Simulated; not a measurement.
Values are calculated unless marked as measured or tabulated.
Removal energies from neutral rutherfordium, [Rn] 5f14 6d2 7s2, by Delta-SCF beside the eigenvalue of the level emptied. Code: a radial shooting solver on a logarithmic mesh with Libxc functionals. Model: scalar-relativistic Kohn-Sham, PBEsol, spin-polarised, spherical densities, finite nucleus; Fermi nuclear charge, rms radius of each element as measured or else 0.836 A^(1/3) + 0.57 fm. Open shells are filled with parallel spins first.

\begin{tabular}{lrrr}
removed from & final configuration & Delta-SCF (eV) & -eigenvalue (eV) \\ \hline
6d & [Rn] 5f14 6d1 7s2 & 5.988 & 2.537 \\
7s & [Rn] 5f14 6d2 7s1 & 7.886 & 5.244 \\
5f & [Rn] 5f13 6d2 7s2 & 23.885 & 17.259 \\
6p & [Hg] 5f14 6p5 6d2 7s2 & 37.801 & 33.004 \\
\end{tabular}

Time and hardware: 5 timed runs behind this needed 0.4 to 3.9 s of wall time each (median 0.41 s), on one thread (processor not recorded).
